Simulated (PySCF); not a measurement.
Level of theory: delta-SCF UKS SCAN, pcX-2 on the ionised atom, pcseg-1 elsewhere, spin-free X2C (PySCF). Geometries: PBE0-D3(BJ)/def2-SVP; isolated species, one conformer each. Values against the vacuum level.

(1) Rank by computed C 1s binding energy, lowest first.
A. C3 in `[CH:1]#[C:2][CH2:3][F:4]`
B. C4 in `[SiH3:1][GeH2:2][N:3]1[CH2:4][CH2:5][CH2:6][CH2:7]1`
C. C6 in `[CH3:1][c:2]1[s:3][cH:4][p:5][c:6]1[CH:7]([CH3:8])[CH3:9]`
D. C3 in `[F:1][CH:2]1[CH:3]=[CH:4]1`
E. C6 in `[GeH3:1][NH:2][SiH2:3][CH:4]1[CH2:5][CH2:6][CH2:7]1`
F. C8 in `[CH3:1][C@@H:2]1[CH2:3][CH2:4][CH2:5][C@H:6]([CH3:7])[CH2:8]1`

Answers

(1) C (289.77 eV), F (290.05 eV), E (290.33 eV), B (291.04 eV), D (291.51 eV), A (294.24 eV).

From the lowest up, the atoms are bonded to: C (aromatic in the SMILES), C and P (aromatic in the SMILES) (289.77); 2 C and 2 H (290.05); 2 C and 2 H (290.33); N, C and 2 H (291.04); C (double bond), C and H (291.51); F, C and 2 H (294.24).

Cost: 6 timed runs behind this (inputs of 7 to 24 atoms) took 8.7 s to 5.9 min of wall time each (median 2.7 min), on one thread of Arm Neoverse N1 or Intel Xeon at 2.5 GHz (where recorded). Some hosts were shared with other jobs.
